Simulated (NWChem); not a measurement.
System: C2H4FNOSi; SMILES O1C=N[Si@@H]1CF

```xyz
10

F     -0.3549    -2.5452     0.0021
C      0.3311    -1.4784     0.5422
Si    -0.0062     0.0713    -0.4770
N     -1.1806     1.2666     0.1094
C     -0.1316     1.9684     0.3405
O      1.0572     1.3761     0.0157
H      0.0259    -1.3325     1.5928
H      1.4151    -1.6975     0.5388
H      0.0240    -0.2255    -1.9303
H     -0.0761     2.9820     0.7696
```
Atoms are numbered in this order, from 1.

Level: PBE0/def2-SVP (NWChem), optimised geometry, unscaled harmonic frequencies. 

```tsv
frequency (cm⁻¹)	IR intensity (km/mol)
56	5.0
126	4.1
174	0.5
282	2.7
419	30.7
619	37.4
625	17.0
676	20.4
737	23.2
773	69.8
865	156.5
961	72.4
1006	10.2
1104	62.2
1149	173.4
1239	5.4
1305	7.2
1315	6.1
1447	7.2
1636	152.4
2294	94.0
3049	9.4
3118	6.1
3152	24.6
```

- zero-point energy = 40.2 kcal/mol
- thermal correction to the enthalpy at 298.15 K (with zero-point energy) = 44.9 kcal/mol
- heat capacity Cv = 21.6 cal/(mol K)
- entropy at 298.15 K and 1 atm (symmetry number 1) = 81.5 cal/(mol K)
- dipole moment = 1.74 D

Rigid rotor and harmonic oscillator; modes under 100 cm⁻¹ make the entropy uncertain.
